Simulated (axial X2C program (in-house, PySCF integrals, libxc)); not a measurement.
# Curves of BrDsBr from open-shell CI on d8 s0

Computed with an axial X2C code built on PySCF integrals: two-component X2C with atomic mean-field Coulomb and Gaunt terms, basis Br dyall-v3z, Ds dyall-v3z (cores contracted in-house). Orbitals come from Hartree–Fock averaged over the configuration Ds d8 s0; CI then distributes these electrons over the d, s shells of Ds.

Scan along the symmetric stretch (R is each bond); masses Br 78.918 u, Ds 281 u (mass number), Br 78.918 u. Energies in cm⁻¹ from the lowest point; levels are followed by energy order within each Ω. Lowest level at 2.423 Å: 100% d8.

```tsv
R (Å)	(1)Ω=4	(1)Ω=0	(1)Ω=1	(2)Ω=1	(1)Ω=2
2.253	4767	5414	7879	9658	11583
2.338	934	2177	4179	6286	7613
2.423	0	1584	3272	5532	6429
2.520	1444	3255	4751	7218	7584
2.617	4602	6499	7893	10462	10409
2.726	9389	11305	12641	15256	14831
2.859	16139	18036	19327	21960	21172
```

(1) Fit the curves (1)Ω=4 near their minima.

The 5 lowest curves are shown; the next is (1)Ω=3, from 7064 cm⁻¹.

There is no dynamic correlation: spin–orbit spacings and, for f shells, spacings inside one term are the most reliable numbers, splittings between terms come out too wide, and energies between configurations are not reliable, so the lowest level need not be the ground state of the molecule. For d shells the ligand-field splittings (σ, π, δ) and their order can be off by a thousand cm⁻¹ or more. At most 4 roots were kept for each Ω > 0 (twice that for Ω = 0) within 3.2 eV of the lowest, so higher up levels can be missing between those listed; levels with Ω > 0 are doubly degenerate and listed once, Ω = 0 levels singly. Some active spinors are only partly of the character that their shell is named for, so the shell names and counts are nominal. States that fill the shells left empty in the average are placed too high. The molecule was held linear; bending was not examined.

Answers

(1) From the open-shell CI curves, Te from the lowest:

```json
{"level": "(1)Ω=4", "Te (cm⁻¹)": "0", "Re (Å)": "2.414", "ωe (cm⁻¹)": "251.8"}
```

Without dynamic correlation distances can be off by several hundredths of an Å (long for ionic bonds, short for multiple bonds) and the wavenumbers are rough.

Time and hardware: 9 timed runs behind this (inputs of 3 atoms) needed 13 s to 4.6 min of wall time each (median 21 s), on one thread of Arm Neoverse N1. The hosts were shared, so the times are rough.
